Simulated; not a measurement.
The numbers below are computed, except where a source is named.
Excited configurations of Bh: one electron is placed in a higher orbital outside [Rn] 5f14 6d4 7s2. The ground configuration is [Rn] 5f14 6d5 7s2. Code: a radial shooting solver on a logarithmic mesh with Libxc functionals. Model: scalar-relativistic Kohn-Sham, PBEsol, spin-polarised, spherical densities, finite nucleus; open shells are filled with parallel spins first (spin-orbit coupling, left out, can overturn this in heavy ions); Fermi nuclear charge, rms radius 5.97 fm (estimated from 0.836 A^(1/3) + 0.57 fm). Excitation = E - E(ground); binding = E(ion) - E, where the ion is the core of charge +1; n* = 1/sqrt(2 binding) in atomic units, and the quantum defect is n - n*.

| outer orbital | excitation (eV) | binding (eV) | quantum defect | eigenvalue (eV) | <r> (bohr) |
|---|---|---|---|---|---|
| 6f | 8.580 | 0.952 | 2.219 | -0.463 | 16.67 |
| 7p | 4.634 | 4.898 | 5.333 | -2.537 | 4.270 |
| 7d | 7.905 | 1.626 | 4.107 | -0.786 | 10.24 |
| 7f | 8.867 | 0.664 | 2.473 | -0.390 | 28.21 |

The Delta-SCF ionisation energy is 9.531 eV (NIST Atomic Spectra Database: 7.7 eV, semi-empirical). Self-interaction in the functional shifts the binding energies and quantum defects, so they are the method's values and not measured ones. Open shells are spherical and high-spin; term and fine-structure splittings are not resolved. Spin-orbit splitting is averaged out at the scalar-relativistic level.

Timing: 6 timed runs behind this took 0.43 to 0.68 s of wall time each (median 0.46 s), on one thread (processor not recorded).
